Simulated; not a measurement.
```xyz
13

C     1.861    1.561    2.561
C     0.979    1.241    1.802
Si   -0.335    0.734    0.638
C     0.285   -0.599   -0.510
Si   -0.975   -1.200   -1.759
H     2.637    1.848    3.234
H    -1.492    0.242    1.429
H    -0.758    1.930   -0.135
H     1.161   -0.218   -1.044
H     0.621   -1.449    0.093
H    -0.396   -2.256   -2.630
H    -2.164   -1.761   -1.062
H    -1.425   -0.072   -2.619
```

Charge 0, multiplicity 1.

(1) List the r2SCAN/def2-TZVPP orbital energies in eV (the Gaussian-basis code of the program). (An estimate is asked.)

Answers

(1) The calculation gave: Occupied: -1791.27, -1790.93, -273.36, -272.96, -272.94, -141.70, -141.41, -96.57, -96.54, -96.54, -96.26, -96.26, -96.26, -19.61, -18.55, -14.72, -13.45, -13.15, -11.09, -10.44, -9.17, -8.86, -8.54, -8.47, -8.25, -7.27, -7.22. Lowest empty: -0.88, -0.69, 0.19, 0.53, 1.08, 1.46, 1.63, 1.87.
